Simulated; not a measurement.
Reactions of FH₂MoNOS, SMILES `[NH2][Mo](=[O])([F])=[S]`.

Program: an electronic-structure code. Geometries: PBE0-D4/def2-TZVP. ΔE: electronic, gas phase. CCSD(T)/CBS is the MP2 limit (def2-TZVPP, def2-QZVPP) plus CCSD(T) − MP2 in def2-TZVPP, frozen cores. This one scheme is used for every species. def2 core potentials past Kr. For Br, Mo, V outer-core shells are correlated without core-valence functions, which leaves a few kJ/mol of doubt a bond. Scalar relativity is left out up to krypton. One conformer a species, not always the lowest.

Order these by ΔE at CCSD(T)/CBS, lowest first. (Best estimate.)
A. `[NH2][Mo](=[O])([F])=[S]` + `O[Si](F)(Cl)Br` → `[O]=[Mo]([F])(=[S])[Cl]` + `N[Si](O)(F)Br`
B. `[NH2][Mo](=[O])([F])=[S]` + `O[CH]([AlH2])[SiH3]` → `[O]=[Mo]([OH])([F])=[S]` + `N[CH]([AlH2])[SiH3]`
C. `[NH2][Mo](=[O])([F])=[S]` + HCl → `[O]=[Mo]([F])(=[S])[Cl]` + NH₃
D. `[NH2][Mo](=[O])([F])=[S]` + `[NH]=[V]([NH2])([NH2])[Cl]` → `[NH2][Mo](=[O])(=[S])[Cl]` + `[NH]=[V]([NH2])([NH2])[F]`
E. `[NH2][Mo](=[O])([F])=[S]` + `F[SiH](F)F` → `[O]=[Mo]([F])([F])=[S]` + `N[SiH](F)F`
F. `[NH2][Mo](=[O])([F])=[S]` + `CC#CCC` → `[CH3][Mo]([NH2])(=[O])=[S]` + `CCC#CF`

C (-11.3 kcal/mol), B (-8.9 kcal/mol), A (-5.6 kcal/mol), D (-2.2 kcal/mol), E (+13.4 kcal/mol), F (+56.6 kcal/mol).

Largest T1 diagnostic: 0.031, for `[NH]=[V]([NH2])([NH2])[Cl]`, so its coupled-cluster energy is less sure.

Wall-clock times of runs on species here (2 to 13 atoms): PBE0-D4/def2-TZVPP single point (18 runs), 0.2 to 6 s each on 2 to 4 threads; CCSD(T)/def2-TZVPP single point (18 runs), 0.25 s to 6.4 min each on 2 to 4 threads, plus one NVIDIA H100 GPU for 2 of the runs. They ran on various AMD EPYC, Arm Neoverse and Intel Xeon processors (where recorded). Some hosts and some GPUs were shared, and the program was a development build.
